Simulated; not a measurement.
Reaction (formal exchange of groups at a C–Si bond): `[NH2][GaH][SiH2]C=O` + `BC` → `BCC=O` + `[NH2][GaH][SiH3]`

Isolated molecules relaxed with PBE0-D4/def2-TZVP; ΔE leaves out vibrations. CCSD(T)/CBS is the MP2 limit (def2-TZVPP, def2-QZVPP) plus CCSD(T) − MP2 in def2-TZVPP, frozen cores. This one scheme is used for every species. Functionals use def2-TZVPP. B3LYP here is the variant with VWN-RPA as its local correlation; programs differ in this. For Ga outer-core shells are correlated without core-valence functions, which leaves a few kJ/mol of doubt a bond. Scalar relativity is left out up to krypton. Each species was taken in one conformer, which may not be the lowest.

`[NH2][GaH][SiH2]C=O`:

Cartesian coordinates in Å:
```
N -0.036 2.397 0.550
Ga -0.623 0.741 1.005
Si 0.669 -1.105 0.149
C -0.210 -1.752 -1.440
O -1.028 -2.636 -1.430
H 0.800 2.575 0.020
H -0.492 3.250 0.829
H -1.925 0.668 1.866
H 2.034 -0.660 -0.256
H 0.772 -2.234 1.110
H 0.039 -1.246 -2.405
```

`BC`:

```xyz
7

B    -0.491    0.447   -0.576
C     0.311   -0.385    0.454
H    -0.504    0.145   -1.736
H    -1.062    1.449   -0.248
H     0.460   -1.434    0.190
H     1.315    0.076    0.428
H    -0.028   -0.297    1.488
```

`BCC=O`:

Z-matrix (Å, degrees):
```
C
C 1 1.493
B 1 1.556 2 114.3
H 1 1.091 2 111.7 3 -133.6
H 1 1.109 2 107.2 3 108.7
O 2 1.200 1 124.5 3 121.3
H 2 1.112 1 114.7 3 -56.9
H 3 1.194 1 120.3 2 -156.7
H 3 1.197 1 120.2 2 26.8
```

`[NH2][GaH][SiH3]`:

Z-matrix (Å, degrees):
```
Si
Ga 1 2.403
H 1 1.490 2 111.0
H 1 1.490 2 111.8 3 -120.4
H 1 1.490 2 111.0 3 119.2
N 2 1.817 1 117.0 3 120.3
H 2 1.567 1 127.6 3 -59.7
H 6 1.006 2 124.0 1 -0.0
H 6 1.006 2 124.1 1 -180.0
```

| level | ΔE (kJ/mol) | difference from CCSD(T)/CBS |
| --- | --- | --- |
| B3LYP-D4 | -9.8 | 3.1 |
| ωB97M-V | -14.2 | -1.3 |
| r2SCAN | -12.9 | 0.0 |
| PBE0 | -15.3 | -2.4 |
| B3LYP | -11.4 | 1.5 |
| HF/def2-TZVPP | -23.0 | -10.1 |
| MP2/def2-TZVPP | -15.3 | -2.4 |
| SCS-MP2/def2-TZVPP | -14.9 | -2.0 |
| CCSD(T)/def2-TZVPP | -14.4 | -1.5 |
| HF/CBS(def2) | -22.8 | -9.9 |
| CCSD(T)/CBS | -12.9 | 0 |

Largest T1 diagnostic among the species: 0.016.

From PBE to PBE0 (25 % exact exchange), in def2-TZVPP and without D4, ΔE moves by −5.2 kJ/mol. In def2-TZVPP, CCSD(T) changes the Hartree–Fock value by +8.6 kJ/mol (the triples alone add +1.6 kJ/mol) and MP2 changes it by +7.7 kJ/mol.

CCSD(T)/CBS has its own doubt, a few kJ/mol and more with outer-core shells, so smaller differences from it don't rank the levels.

Wall times of runs on species here (7 to 11 atoms): PBE0-D4/def2-TZVPP single point (4 runs), 1.3 to 3.8 s each on 2 to 4 threads; CCSD(T)/def2-QZVPP single point, 6.5 s on one NVIDIA H100 GPU, with 2 threads; B97M-V/def2-TZVPP single point (3 runs), 3.1 to 12 s each on 2 threads; MP2/def2-QZVPP single point (3 runs), 16 to 34 s each on 2 to 4 threads; PBE0-D4/def2-TZVP relaxation (4 runs), 12 s to 2.9 min each on 2 to 4 threads; PBE0-D4/def2-TZVP vibrational analysis (3 runs), 38 s to 1.8 min each on 2 threads. The processor was Arm Neoverse V2 (where recorded). Some hosts and some GPUs were shared with other jobs. The program was a development build.
